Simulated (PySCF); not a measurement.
Match each property card to its molecule.

Structures:
1. `CSc1c(C=O)pccc1`
2. `[F][Nb]([F])([F])([F])[F]`
3. `C=[P@@]1(C(F)=C(F)F)C[C@H]1C`
4. `C[SiH](O[SiH3])O[SiH3]`
5. `C(=C)[SiH2]N[SiH2]P`
6. `C#C/C(CC)=C(/C)S[SiH3]`

Card P (geometry PBE0-D3(BJ)/def2-SVP):
- Rotational constants A, B, C: 1.644, 0.800, 0.637 GHz
- Static isotropic polarisability (wB97X-D/def2-SVPD): 134.5 au
- Isotropic shieldings of nuclei other than C and H, by class (GIAO B3LYP/pcSseg-1): 393 (1 Si), 566 (1 S) ppm
- Lowest singlet excitation (TDDFT wB97X-D/def2-SVPD): 4.82 eV (257 nm, f = 0.023)
- HOMO energy (wB97X-D/def2-SVPD): -8.42 eV
- Lowest triplet excitation (Tamm–Dancoff) (TDA wB97X-D/def2-SVPD): 3.27 eV

Card Q (geometry PBE0-D3(BJ)/def2-SVP):
* Rotational constants A, B, C: 4.007, 0.683, 0.609 GHz
* Static isotropic polarisability (wB97X-D/def2-SVPD): 115.2 au
* Isotropic shieldings of nuclei other than C and H, by class (GIAO KT3/pcSseg-1): 240 (1 N), 389 (1 Si), 392 (1 Si), 580 (1 P) ppm
* 13C chemical shifts (computed TMS as zero) by class (GIAO KT3/pcSseg-1): 132.0 (1 C), 131.5 (1 C) ppm
* Lowest singlet excitation (TDDFT wB97X-D/def2-SVPD): 6.01 eV (206 nm, f = 0.016)
* Lowest triplet excitation (Tamm–Dancoff) (TDA wB97X-D/def2-SVPD): 4.35 eV

Card R (geometry PBE0-D3(BJ)/def2-SVP):
- Rotational constants A, B, C: 1.929, 1.321, 0.884 GHz
- Static isotropic polarisability (PBE0/def2-SVPD): 96.0 au
- Lowest singlet excitation (TDDFT PBE0/def2-SVPD): 7.00 eV (177 nm, f = 0.001)
- Lowest triplet excitation (Tamm–Dancoff) (TDA PBE0/def2-SVPD): 6.76 eV
- Dipole moment (PBE0/def2-SVPD): 0.85 D
- Strongest line among the 10 lowest singlet transitions (TDDFT PBE0/def2-SVPD): S9 at 8.25 eV (150 nm, f = 0.085)
- Isotropic shieldings of nuclei other than C and H, by class (GIAO PBE0/pcSseg-1): 287 (2 O), 373 (1 Si), 393 (2 Si) ppm

Card S (geometry PBE0-D3(BJ)/def2-SVP):
- Rotational constants A, B, C: 1.756, 0.742, 0.680 GHz
- Static isotropic polarisability (PBE0/def2-SVPD): 102.7 au
- 13C chemical shifts (computed TMS as zero) by class (GIAO PBE0/pcSseg-1): 166.5 (1 C), 139.8 (1 C), 31.6 (1 C), 21.6 (1 C), 14.6 (1 C), -17.7 (1 C) ppm
- Vertical ionisation energy (ΔSCF PBE0/def2-SVPD): 7.36 eV
- Point group: C1
- Lowest triplet excitation (Tamm–Dancoff) (TDA PBE0/def2-SVPD): 3.42 eV
- Lowest singlet excitation (TDDFT PBE0/def2-SVPD): 3.87 eV (320 nm, f = 0.008)

Card T (geometry PBE0-D3(BJ)/def2-SVP):
* Rotational constants A, B, C: 2.644, 2.230, 2.216 GHz
* Static isotropic polarisability (CAM-B3LYP/def2-SVPD): 40.4 au
* Strongest line among the 10 lowest singlet transitions (TDDFT CAM-B3LYP/def2-SVPD): S4/S5 at 7.26 eV (171 nm, f = 0.016 summed over these states)
* Dipole moment (CAM-B3LYP/def2-SVPD): 0.00 D
* Vertical ionisation energy (ΔSCF CAM-B3LYP/def2-SVPD): 15.21 eV
* Lowest singlet excitation (TDDFT CAM-B3LYP/def2-SVPD): 7.13 eV (174 nm, f = 0.000)

Card U (geometry PBE0-D3(BJ)/def2-SVP):
- Rotational constants A, B, C: 1.392, 0.857, 0.532 GHz
- Static isotropic polarisability (CAM-B3LYP/def2-SVPD): 133.2 au
- Vertical ionisation energy (ΔSCF CAM-B3LYP/def2-SVPD): 8.50 eV
- Lowest triplet excitation (Tamm–Dancoff) (TDA CAM-B3LYP/def2-SVPD): 2.90 eV
- HOMO energy (CAM-B3LYP/def2-SVPD): -7.92 eV

All species are isolated and taken at one optimised geometry (atoms past krypton carry core potentials, spin–orbit coupling is left out); the electronic structure was computed with PySCF and density fitting. NMR classes are plain means over equivalent atoms (diastereotopic ones count apart unless rotation or inversion swaps them), as if these changed places fast.

Task: Which card belongs to which structure?

Result: P = 6, Q = 5, R = 4, S = 3, T = 2, U = 1. What ties each card to its structure:
- 1 (card U), C7H7OPS, monoisotopic mass 170.0 u, 10 heavy atoms: an asymmetric top with C = 0.532 GHz, the lowest such constant on the cards; polarisability 133.2 au for 88 electrons.
- 2 (card T), NbF5, monoisotopic mass 187.9 u, 6 heavy atoms: a prolate symmetric top (constants that symmetry makes equal differ by optimisation noise) with C = 2.216 GHz, the highest such constant on the cards; polarisability 40.4 au for 86 electrons; a dipole under 0.05 D.
- 3 (card S), C6H8F3P, monoisotopic mass 168.0 u, 10 heavy atoms: 6 C in 6 classes; the least shielded carbon (166.5 ppm) is a =CF2 carbon; an asymmetric top with C = 0.680 GHz; polarisability 102.7 au for 86 electrons.
- 4 (card R), CH10O2Si3, monoisotopic mass 138.0 u, 6 heavy atoms: an asymmetric top with C = 0.884 GHz; polarisability 96.0 au for 74 electrons; dipole 0.85 D.
- 5 (card Q), C2H10NPSi2, monoisotopic mass 135.0 u, 6 heavy atoms: 2 C in 2 classes; the least shielded carbon (132.0 ppm) is a terminal =CH2 carbon; an asymmetric top with C = 0.609 GHz; polarisability 115.2 au for 72 electrons.
- 6 (card P), C7H12SSi, monoisotopic mass 156.0 u, 9 heavy atoms: an asymmetric top with C = 0.637 GHz; polarisability 134.5 au for 84 electrons.

Wall times: KT3/pcSseg-1 NMR shielding (16 atoms), 30 s; PBE0/pcSseg-1 NMR shielding (2 runs, 16 to 18 atoms), 40 to 74 s each; B3LYP/pcSseg-1 NMR shielding (21 atoms), 87 s; PBE0-D3(BJ)/def2-SVP geometry optimisation (6 runs, 6 to 21 atoms), 30 s to 8.5 min each; TDDFT CAM-B3LYP/def2-SVPD (2 runs, 6 to 17 atoms), 2.4 to 9.1 min each; TDDFT PBE0/def2-SVPD (2 runs, 16 to 18 atoms), 4.6 to 7.2 min each; TDDFT wB97X-D/def2-SVPD (2 runs, 16 to 21 atoms), 3.7 to 12 min each. They ran on one thread of Arm Neoverse N1 or Arm Neoverse V2 (where recorded). The times give a sense of scale, and aren't a controlled comparison. Some hosts were shared with other jobs, which can slow a run.
